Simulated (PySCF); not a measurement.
Method: delta-SCF UKS SCAN, pcX-2 on the ionised atom, pcseg-1 elsewhere, spin-free X2C (PySCF). Geometries: PBE0-D3(BJ)/def2-SVP; isolated species, one conformer each. Values against the vacuum level.

Question: Rank by computed C 1s binding energy, lowest first.
A. C2 in `[CH3:1][C:2]([CH3:3])([CH3:4])[C:5]#[N:6]`
B. C4 in `[SiH3:1][SiH2:2][N:3]1[CH2:4][CH2:5][CH2:6][CH2:7]1`
C. C1 in `[CH2:1]=[C:2]([Se:3][CH2:4][C:5]#[N:6])[CH:7]([CH3:8])[CH3:9]`
D. C2 in `[CH3:1]/[CH:2]=[CH:3]/[CH:4]([Cl:5])[Cl:6]`

Answer: C (289.85 eV), D (290.95 eV), B (291.23 eV), A (292.21 eV).

From the lowest up, the atoms are bonded to: C (double bond) and 2 H (289.85); C (double bond), C and H (290.95); N, C and 2 H (291.23); 4 C (292.21).

Timing: 4 timed runs behind this (inputs of 12 to 20 atoms) took 31 s to 2.9 min of wall time each, on one thread of Arm Neoverse V1 (where recorded). Some hosts were shared with other jobs.
